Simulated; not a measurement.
Exchange energies: the exact (Fock) value of the Kohn-Sham orbitals and density-functional approximations, as 100 (|E| - |E exact|)/|E exact|, negative where the magnitude is too small. Species: Ar [Ar]; H 1s1; Cn [Rn] 5f14 6d10 7s2; Am [Rn] 5f7 7s2. Calculated with a radial shooting solver on a logarithmic mesh with Libxc functionals: non-relativistic Kohn-Sham, exchange-only B88, spin-polarised, spherical densities, point nucleus. Every spin shell is full or empty, so the densities are truly spherical. Functionals are evaluated on that one density, not self-consistently.

functional,Ar,H,Cn,Am
exact (hartree),-30.1252,-0.307263,-595.205,-454.715
LDA,-7.60,-14.01,-3.28,-3.51
revPBE,-0.16,-0.15,-0.29,-0.25
PW91,-0.11,-1.31,+0.01,+0.05
PW86,+0.44,+0.19,-0.52,-0.44
SOGGA,-3.40,-6.19,-1.60,-1.67
G96,+0.09,-0.06,+0.45,+0.48
EV93,+0.98,+4.33,-0.61,-0.55
APBE,+0.57,-0.04,+0.15,+0.22
revTPSS,-0.51,+0.21,-0.90,-0.88
SCAN,+0.31,+0.24,-0.06,+0.02
Tao-Mo,-0.19,+0.33,-0.84,-0.82

Cost: 4 timed runs behind this took 0.1 to 0.53 s of wall time each, on one thread (processor not recorded).
